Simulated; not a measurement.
V(C5H4Me)2(SH)2 (C₁₂H₁₆S₂V). Charge 0, multiplicity 2. Geometry r2SCAN-D4/def2-SVP; atoms count from 1.

```xyz
31

C     0.463   -1.701   -1.462
C     1.740   -2.408   -1.750
C    -0.456   -1.976   -0.404
C    -1.569   -1.121   -0.536
C    -1.349   -0.292   -1.681
C    -0.101   -0.647   -2.239
C    -0.905    1.056    1.741
C    -1.443    0.149    2.799
C     0.393    1.653    1.737
C     0.528    2.456    0.582
C    -0.669    2.343   -0.171
C    -1.562    1.515    0.569
S     1.705   -1.035    1.323
S     2.337    0.890   -1.139
V     0.229    0.245   -0.111
H     2.515   -1.678   -2.036
H     1.594   -3.109   -2.590
H     2.092   -2.968   -0.874
H    -0.308   -2.719    0.380
H    -2.438   -1.103    0.120
H    -2.023    0.475   -2.061
H     0.375   -0.185   -3.104
H    -2.347   -0.379    2.462
H    -1.710    0.723    3.703
H    -0.680   -0.594    3.082
H     1.148    1.509    2.507
H     1.418    3.014    0.303
H    -0.879    2.832   -1.123
H    -2.581    1.260    0.279
H     2.600   -0.078    1.652
H     1.882    1.874   -1.958
```

Single mean-field runs in def2-TZVP are fitted with def2-universal-jkfit.

**Question.** Estimate the Mulliken populations of the heavy atoms from the PBE0/def2-TZVP orbitals of the program.

**Answer.** 
```tsv
atom	charge (e)	spin (α − β)	d electrons
C1	0.10	-0.03	–
C2	-0.39	0.00	–
C3	-0.07	-0.02	–
C4	-0.19	-0.03	–
C5	-0.12	-0.04	–
C6	-0.02	-0.02	–
C7	0.19	-0.01	–
C8	-0.44	0.00	–
C9	-0.19	-0.04	–
C10	-0.01	-0.03	–
C11	-0.13	-0.03	–
C12	-0.19	-0.04	–
S13	-0.41	-0.02	–
S14	-0.35	-0.06	–
V15	-0.08	1.33	3.91
```
Mulliken values depend strongly on the basis.

**Question.** Where does the spin sit?

**Answer.** Summed by element: C -0.28, S -0.08, V 1.33, H 0.03, of 1 unpaired in all. Largest on single atoms: V15 1.33, S14 -0.06, C12 -0.04.

**Question.** And the Mayer bond orders between heavy atoms (over 0.3)?

**Answer.** C1–V15 0.34 (2.38 Å); C3–V15 0.32 (2.34 Å); C4–V15 0.42 (2.30 Å); C5–V15 0.41 (2.29 Å); C6–V15 0.32 (2.33 Å); C7–V15 0.31 (2.32 Å); C9–V15 0.36 (2.33 Å); C10–V15 0.33 (2.34 Å); C11–V15 0.38 (2.28 Å); C12–V15 0.41 (2.30 Å); S13–V15 1.03 (2.42 Å); S14–V15 1.23 (2.43 Å); C1–C2 0.97 (1.49 Å); C1–C3 1.20 (1.43 Å); C1–C6 1.21 (1.43 Å); C3–C4 1.25 (1.41 Å); C4–C5 1.14 (1.43 Å); C5–C6 1.25 (1.41 Å); C7–C8 0.96 (1.49 Å); C7–C9 1.16 (1.43 Å); C7–C12 1.19 (1.42 Å); C9–C10 1.27 (1.41 Å); C10–C11 1.25 (1.42 Å); C11–C12 1.19 (1.43 Å).
